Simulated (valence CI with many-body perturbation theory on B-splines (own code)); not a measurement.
Values are calculated unless marked as measured or tabulated.
# Sensitivity of CI+MBPT for Fl100+

Method: configuration interaction combined with many-body perturbation theory (CI+MBPT): four valence electrons over a frozen Dirac-Fock core [Ne], a basis of 6 s, 6 p, 5 d, 3 f, 1 g functions for each j, with the one-electron correlation potential Σ1, the two-electron term Σ2, the three-electron term Σ3, Breit, model QED; selected CI, second order for the rest, scaled by the run's own slope (own B-spline code, finite nucleus).

The last digits are not significant, and no measured levels were compared; by estimate large intervals hold to a few tenths of a per cent, small ones and those within an open d or f shell to about a per cent. The start configuration was taken from a lighter ion of the sequence.

The reference run has the lowest level (3s^2 3p1/2^2) J=0 and an ionisation energy of 20343.8 eV. Its largest variational space holds 9998 state functions.

Levels are named by their leading jj configuration (3d3/2^4 stands for four electrons in 3d with j = 3/2), which in mixed levels can hold well under half, so a name can repeat and another be missing.

Changed runs:
A. shift of the energy in Σ1 (hartree) 0 → 120.178
B. scale of Σ1 1 → 0.9
C. core polarisation of operators on → off
D. box radius (bohr) 0.83453 → 0.15 (bad on purpose)

Excitation energies of the reference run in eV, and shifts in cm⁻¹:

```
                 Level  Reference     A      B  C
(3s^2 3p1/2 3p3/2) J=1     3308.5  +629   -660  0
(3s^2 3p1/2 3p3/2) J=2     3321.2  +628   -659  0
(3s 3p1/2^2 3p3/2) J=2     3641.7  +287   -219  0
(3s 3p1/2^2 3p3/2) J=1     3679.1  +334   -239  0
(3s^2 3p1/2 3d3/2) J=2     3689.5  +467   -293  0
(3s^2 3p1/2 3d3/2) J=1     3786.0  +422   -276  0
(3s 3p1/2^2 3d3/2) J=1     4032.8  +124   +148  0
(3s 3p1/2^2 3d3/2) J=2     4047.3  +125   +147  0
(3s^2 3p1/2 3d5/2) J=2     4316.5  +713   -674  0
(3s^2 3p1/2 3d5/2) J=3     4321.8  +715   -675  0
(3s 3p1/2^2 3d5/2) J=3     4651.1  +366   -230  0
(3s 3p1/2^2 3d5/2) J=2     4678.9  +366   -230  0
Ionisation energy (eV)    20343.8  +0.2  -0.18  0
```

No effect on these energies: C.

Run D: It gave no result. The program said: "need at least one array to concatenate".

Time and hardware: 5 timed runs behind this (1 unconverged or failed) lasted 3 to 12 s of wall time each (median 11 s), on one thread of Intel Xeon Platinum 8559C (Emerald Rapids). The hosts were shared with other jobs, which can slow a run.
